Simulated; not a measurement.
Problem. These are the eigenvalues of the occupied orbitals of an atom or ion with whole-number occupations (eV). Method: scalar-relativistic Kohn-Sham, PBE, spin-unpolarised, spherical densities, finite nucleus; Fermi nuclear charge, rms radius of each element as measured or else 0.836 A^(1/3) + 0.57 fm; computed with a radial shooting solver on a logarithmic mesh with Libxc functionals.

1s: -125399.4
2s: -23739.85
2p: -19509.14
3s: -6055.314
3p: -4889.320
3d: -3923.770
4s: -1570.641
4p: -1190.035
4d: -823.0565
4f: -440.4320
5s: -352.0497
5p: -232.4522
5d: -110.8168
6s: -50.2281
6p: -22.4706
7s: -3.7464
5f: -2.1471
6d: -1.0230

Which element is it, and in what charge state? The configuration may be excited.

Solution. Z = 95, americium, charge 0: Am in [Rn] 5f7 7s1 6d1. The list shows which subshells hold electrons but not how many an open one holds; the 1s level, -4608.3 hartree, gives Z - s = 96.0 by -(Z - s)^2/2, which with screening and relativity narrows Z to a few neighbours, and the depths of the outer levels then fix element, charge and occupations together.

The calculation behind this took 0.26 s of wall time on one thread (processor not recorded).
